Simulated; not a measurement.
A set of 12 reactions (substitution), with CCSD(T)/CBS values in kJ/mol:

```tsv
reaction	ΔE
`CC(C)(C)NN` + HCl → `CC(C)(C)Cl` + `NN`	-0.8
`C#CCCCCC` + `[OH][Sb]([F])[F]` → `C[O][Sb]([F])[F]` + `C#CCCCC`	52.5
`C[CH2][AlH][CH2]C` + `[OH][Sc]([OH])[OH]` → `C[O][Sc]([OH])[OH]` + `C[CH2][AlH][CH3]`	31.1
`CC1=C[SiH]1F` + `B[TeH]` → `B[Te]C` + `F[SiH]1C=C1`	5.7
`CCSC` + `PS` → `CSP` + `CCS`	3.8
`C[SiH2]OB[SiH3]` + `[SH][Zn][SH]` → `C[S][Zn][SH]` + `[SiH3]BO[SiH3]`	75.5
`C[CH2][Cd][F]` + `CCO` → `CCOC` + `[CH3][Cd][F]`	22.0
`[CH3][Ge]([CH3])([OH])[F]` + `N[SiH](N)[SiH3]` → `CN[SiH](N)[SiH3]` + `[CH3][GeH]([OH])[F]`	87.2
`CN[Si](F)(Cl)OC` + `C#CO` → `C#COC` + `CO[Si](N)(F)Cl`	-0.1
`C[CH2][Cd][CH2]C` + `O[SiH]` → `CO[SiH]` + `C[CH2][Cd][CH3]`	31.4
`C=CC(N)=O` + `[NH2][GeH3]` → `C=C[NH][GeH3]` + `NC=O`	32.2
`O=C([SiH3])O[SiH3]` + NH₃ → `NC(=O)[SiH3]` + `O[SiH3]`	-4.5
```

Calculated with an electronic-structure code (gas phase, PBE0-D4/def2-TZVP geometries, no zero-point term in ΔE). CBS: MP2 limit from def2 TZ/QZ plus the TZ coupled-cluster correction, frozen cores. This one scheme is used for every species. Functionals use def2-TZVPP. B3LYP here is the variant with VWN-RPA as its local correlation; programs differ in this. Elements past krypton have def2 core potentials. For Cd, Ge, Sb, Sc, Te outer-core shells are correlated without core-valence functions, which leaves a few kJ/mol of doubt a bond. Scalar relativity is left out up to krypton. One conformer a species, not always the lowest.

**Question.** Give the mean, mean absolute and largest difference (level minus CCSD(T)/CBS, kJ/mol) for: PBE-D4, B3LYP-D4, ωB97X-V, B2PLYP, r2SCAN, PBE0, B3LYP, MP2/def2-TZVPP, SCS-MP2/def2-TZVPP, CCSD/def2-TZVPP, SCS-MP2/def2-QZVPP, HF/CBS(def2), MP2/CBS(def2), CCSD/CBS(def2). (Estimate.)

**Answer.** The program gave:
```
             level  mean  mean absolute  largest
            PBE-D4  -3.1            4.7    -12.1
          B3LYP-D4  -4.3            5.7     -9.7
           ωB97X-V  -2.3            3.9      9.1
            B2PLYP  -3.7            4.7     -6.6
            r2SCAN  -2.6            4.3      8.4
              PBE0  -2.7            4.5     10.7
             B3LYP  -6.3            7.8    -11.1
    MP2/def2-TZVPP   1.3            2.0      4.0
SCS-MP2/def2-TZVPP  -1.2            1.7     -3.7
   CCSD/def2-TZVPP   0.1            2.1      6.5
SCS-MP2/def2-QZVPP  -1.4            1.5     -3.6
      HF/CBS(def2)  -6.8            8.9    -13.8
     MP2/CBS(def2)   1.0            2.8      5.0
    CCSD/CBS(def2)  -0.2            0.7      2.2
```

The largest T1 diagnostic in the set is 0.016, for `NC(=O)[SiH3]` (customary mark 0.02).

CCSD(T)/CBS is a level of theory with its own doubt, and the functionals carry their triple-zeta basis error, so these figures describe this set and don't rank the functionals.

Wall-clock times of runs on species here (2 to 19 atoms): PBE-D4/def2-TZVPP single point (48 runs), 0.25 to 14 s each on 2 to 4 threads, plus one NVIDIA H100 GPU for 5 of the runs; wB97X-V/def2-TZVPP single point (48 runs), 0.6 to 31 s each on 2 to 4 threads, plus one NVIDIA H100 GPU for 5 of the runs; PBE0-D4/def2-TZVP relaxation (48 runs), 0.65 s to 2 min each on 2 to 4 threads, plus one NVIDIA H100 GPU for 6 of the runs; PBE0-D4/def2-TZVP vibrational analysis (42 runs), 1.5 s to 5.2 min each on 2 to 4 threads, plus one NVIDIA H100 GPU for 3 of the runs. They ran on various AMD EPYC, Arm Neoverse and Intel Xeon processors (where recorded). Some hosts and some GPUs were shared with other jobs. The program was a development build.
